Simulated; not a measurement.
Cartesian coordinates (Å):
```xyz
14

F     -0.7931    -0.1562    -1.5100
H     -0.2661    -0.7861    -0.9020
O      0.3282    -1.5359     0.1212
H      1.0217    -0.9564     0.5270
H     -0.4188    -1.5792     0.7443
O      2.0333     0.3673     0.9480
H      2.9771     0.3209     0.7675
H      1.6700     1.0750     0.3684
O     -2.3140    -0.9093     0.8018
H     -2.2270    -0.5154    -0.0796
H     -3.1167    -1.4395     0.7819
O      0.7539     2.0095    -0.8252
H      0.1400     1.3605    -1.2195
H      0.2114     2.7448    -0.5238
```
Charge 0, multiplicity 1.

Level of theory: frozen-core CCSD(T)/def2-TZVPP // B3LYP-D3(BJ)/def2-TZVP run with an electronic-structure code.

```
Property                        Value
----------------------  -------------
HF energy               -404.35082 Ha
MP2 correlation energy    -1.34232 Ha
```

Problem. Estimate the CCSD correlation energy, the (T) correction, the total energy and the T1 diagnostic.

Solution. 
```yaml
CCSD correlation energy: -1.36224 Ha
"(T) correction": -0.04129 Ha
CCSD(T) total energy: -405.75435 Ha
T1 diagnostic: 0.009
```
